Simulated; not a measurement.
Q: The livermorium ion Lv13+ is in [Rn] 5f14 6d(3/2: 3, 5/2: 0). All-electron calculation, Dirac Kohn-Sham, relativistic LDA (MacDonald-Vosko exchange, VWN5 correlation), spin-unpolarised, spherical densities, finite nucleus; Fermi nuclear charge, rms radius of each element as measured or else 0.836 A^(1/3) + 0.57 fm. Program: a radial shooting solver on a logarithmic mesh with Libxc functionals. Sub-shells are occupied by j as written (lower j first in brackets). One electron is removed from 5f5/2, 6d3/2, 6p3/2, 5f7/2 in turn, with full relaxation. Which removal costs least, and what does each cost?

A: 6d3/2 225.16 eV; 6p3/2 285.55 eV; 5f7/2 339.87 eV; 5f5/2 348.84 eV. The 6d3/2 electron leaves first.

Run times: 5 timed runs behind this took 0.25 to 0.26 s of wall time each (median 0.26 s), on one thread (processor not recorded).
